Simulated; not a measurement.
## What each rung costs, and what it gives

The pair of C₃H₉N (SMILES CN(C)C, atoms 1–13) and CS₂ (SMILES S=C=S, atoms 14–16), both closed shells, in one local arrangement (a lower one may exist), relaxed at PBE0-D4/def2-TZVP:

```xyz
16
angstrom
C 1.4675 0.0500 -0.6196
N 0.0817 -0.0711 -0.2441
C -0.5735 -1.1460 -0.9451
C -0.6241 1.1756 -0.3997
H 1.9482 0.8255 -0.0186
H 1.9870 -0.8930 -0.4343
H 1.6035 0.3112 -1.6858
H -0.0493 -2.0862 -0.7584
H -0.6108 -0.9870 -2.0392
H -1.5995 -1.2528 -0.5849
H -0.1394 1.9534 0.1951
H -1.6518 1.0674 -0.0447
H -0.6601 1.5213 -1.4498
S -1.7041 -0.9527 2.8018
C -0.3913 -0.1568 3.0009
S 0.9161 0.6409 3.2263
```

Interaction energies are counterpoise-corrected; the time is that of the whole pair.

Program: an electronic-structure code. Basis: as named in each row. Cores are frozen in the correlated methods. B3LYP uses VWN-RPA correlation. Extrapolation: Hartree–Fock as exp(−7.88 √X), correlation as X^−2.97.

Times are rough, for one single point on 2 threads of a shared host (AMD EPYC 7R13), with one NVIDIA H100 (or a share of it) where marked.

The estimate by CCSD(T) at an estimated basis limit (MP2 extrapolated from triple and quadruple zeta, plus CCSD(T) − MP2 in triple zeta) is -2.70 kcal/mol.

```
   method        basis   time (s)  interaction energy (kcal/mol)  method less estimate
       HF       STO-3G    under 1                           0.36                  3.05
   PBE-D4       STO-3G          1                          -2.24                  0.46
    SPW92     def2-SVP          2                          -2.49                  0.21
 B3LYP-D4        6-31G          2                          -3.09                 -0.39
   PBE-D4     def2-SVP          2                          -2.15                  0.55
  PBE0-D4     def2-SVP          3                          -2.26                  0.44
 HSE06-D4  def2-TZVPPD   3 (H100)                          -2.54                  0.16
   PBE-D4  def2-TZVPPD   4 (H100)                          -2.68                  0.01
revPBE-D4  def2-TZVPPD   4 (H100)                          -2.15                  0.55
  BLYP-D4  def2-TZVPPD   4 (H100)                          -2.58                  0.11
  CCSD(T)     def2-SVP   5 (H100)                          -0.13                  2.57
 B3LYP-D4  def2-TZVPPD   5 (H100)                          -2.73                 -0.03
r2SCAN-D4  def2-TZVPPD   6 (H100)                          -2.40                  0.30
  PBE0-D4  def2-TZVPPD   6 (H100)                          -2.59                  0.11
   B97M-V  def2-TZVPPD   6 (H100)                          -2.48                  0.21
   B2PLYP  def2-TZVPPD   8 (H100)                          -0.51                  2.19
  wB97X-V  def2-TZVPPD   8 (H100)                          -2.61                  0.08
      MP2  def2-QZVPPD   9 (H100)                          -3.33                 -0.64
  wB97M-V  def2-TZVPPD   9 (H100)                          -2.68                  0.02
  wB97M-V     def2-SVP         10                          -2.27                  0.43
  CCSD(T)  def2-TZVPPD  36 (H100)                          -2.35                  0.34
```

No T1 diagnostic of these runs exceeds 0.021.
